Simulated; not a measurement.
The numbers below are computed, except where a source is named.
Species: Pu. Configuration: [Rn] 5f6 7s1 6f1 (not the ground configuration).

Level of theory: Dirac Kohn-Sham, PBEsol, spin-unpolarised, spherical densities, point nucleus; open shells fill j = l - 1/2 first (a radial shooting solver on a logarithmic mesh with Libxc functionals).

Energy parts (eV):
total: -807763.05
kinetic: 1003741.44
electron-nucleus: -2098286.18
Hartree: 300147.07
exchange-correlation: -13365.37

Orbitals (lengths in bohr, moments of r in powers of bohr):
| orbital | occ. | eigenvalue (eV) | <1/r> |
|---|---|---|---|
| 1s1/2 | 2 | -122067.7 | 128.0 |
| 2s1/2 | 2 | -22984.91 | 32.50 |
| 2p1/2 | 2 | -22172.99 | 32.36 |
| 2p3/2 | 4 | -17910.09 | 23.36 |
| 3s1/2 | 2 | -5842.858 | 11.78 |
| 3p1/2 | 2 | -5475.041 | 11.67 |
| 3p3/2 | 4 | -4487.202 | 9.285 |
| 3d3/2 | 4 | -3912.063 | 9.190 |
| 3d5/2 | 6 | -3714.179 | 8.721 |
| 4s1/2 | 2 | -1508.248 | 5.051 |
| 4p1/2 | 2 | -1341.781 | 4.934 |
| 4p3/2 | 4 | -1081.337 | 4.115 |
| 4d3/2 | 4 | -818.4827 | 3.938 |
| 4d5/2 | 6 | -770.9518 | 3.773 |
| 4f5/2 | 6 | -425.0063 | 3.515 |
| 4f7/2 | 8 | -412.3883 | 3.453 |
| 5s1/2 | 2 | -339.2884 | 2.256 |
| 5p1/2 | 2 | -273.6676 | 2.142 |
| 5p3/2 | 4 | -210.3369 | 1.834 |
| 5d3/2 | 4 | -114.7644 | 1.611 |
| 5d5/2 | 6 | -105.3754 | 1.548 |
| 6s1/2 | 2 | -52.9570 | 0.9397 |
| 6p1/2 | 2 | -34.1594 | 0.8270 |
| 6p3/2 | 4 | -24.3102 | 0.6952 |
| 7s1/2 | 1 | -7.1546 | 0.3325 |
| 5f5/2 | 6 | -6.4818 | 0.9755 |
| 5f7/2 | 0 | -5.4786 | 0.9412 |
| 6f5/2 | 1 | -0.4244 | 0.06523 |
| 6f7/2 | 0 | -0.4239 | 0.06521 |

The highest occupied level is 6f5/2 at -0.424 eV. The configuration is held as typed, so some empty levels lie below it. Summed over all electrons, <r^2> = 393.2 bohr^2, which gives a Langevin (diamagnetic) susceptibility term of -311 x 10^-6 cm^3/mol.

The run behind this took 0.25 s of wall time on one thread (processor not recorded).
